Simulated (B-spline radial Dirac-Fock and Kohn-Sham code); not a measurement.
# Compton profile of Bk⁸¹⁺

System: Bk⁸¹⁺, [Ne] 3s2 3p4.

The computed values come from an atomic code on a B-spline grid: the impulse approximation on Dirac-Fock orbitals of the configuration average with a finite nucleus. pz is in atomic units of momentum; subshell profiles are per electron, for a selection of subshells; open shells are spread over both j values by their weights.

```csv
pz,J total,J 2s1/2,J 2p3/2,J 3s1/2,J 3p3/2
0,0.3632,0.0242,0.0141,0.0491,0.0319
0.8,0.3624,0.0242,0.0141,0.0487,0.0319
1,0.3619,0.0242,0.0141,0.0485,0.0319
1.2,0.3613,0.0242,0.0141,0.0482,0.0319
1.4,0.3606,0.0241,0.0141,0.0479,0.0319
1.6,0.3598,0.0241,0.0141,0.0476,0.0319
1.8,0.3590,0.0240,0.0141,0.0472,0.0319
2,0.3580,0.0240,0.0141,0.0468,0.0319
2.5,0.3551,0.0239,0.0141,0.0455,0.0318
3,0.3515,0.0237,0.0141,0.0440,0.0318
4,0.3427,0.0233,0.0141,0.0405,0.0315
5,0.3317,0.0228,0.0141,0.0363,0.0311
7,0.3043,0.0215,0.0140,0.0273,0.0292
10,0.2555,0.0190,0.0138,0.0154,0.0239
15,0.1791,0.0141,0.0131,0.00571,0.0123
20,0.1287,0.00945,0.0117,0.00437,0.00469
30,0.07806,0.00334,0.00788,0.00314,0.00174
40,0.04849,0.00111,0.00450,0.00106,0.00155
60,0.01953,0.000585,0.00122,0.000152,0.000530
100,0.005224,0.000377,0.000106,0.000107,4.41e-05
```

J(0) = 0.3632. The 3s1/2 subshell gives the largest part, 27 %.

Mean momentum ⟨p⟩ by subshell (a.u.): 1s1/2 124, 2s1/2 44.5, 2p1/2 57.1, 2p3/2 44.6, 3s1/2 23.6, 3p1/2 27.8, 3p3/2 24.2.
